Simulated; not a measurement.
All numbers were calculated with an electronic-structure code.

A structure relaxed at PBE0-D4/def2-TZVP, charge 0, multiplicity 1:

Cartesian coordinates in Å:
```
O -1.1436 -1.4220 -1.3966
C -0.5505 -0.6643 -0.7212
O -0.3306 0.7127 -0.9067
Si 0.4008 0.2322 0.5246
F -0.2381 0.7814 1.8577
H 1.8620 0.3600 0.6422
```

(1) Give its formula and SMILES.

(2) Summarise the bond lengths by kind.

Answers

(1) CHFO2Si, `O=C1O[SiH]1F`.

(2) 2 × C–O 1.176 to 1.407 Å; 1 × C–Si 1.806 Å; 1 × O–Si 1.678 Å; 1 × F–Si 1.577 Å; 1 × H–Si 1.472 Å.

Wall time of a run on this molecule: PBE0-D4/def2-TZVP vibrational analysis, 88 s. It ran on 2 threads of Arm Neoverse V1. Shared host; development build.
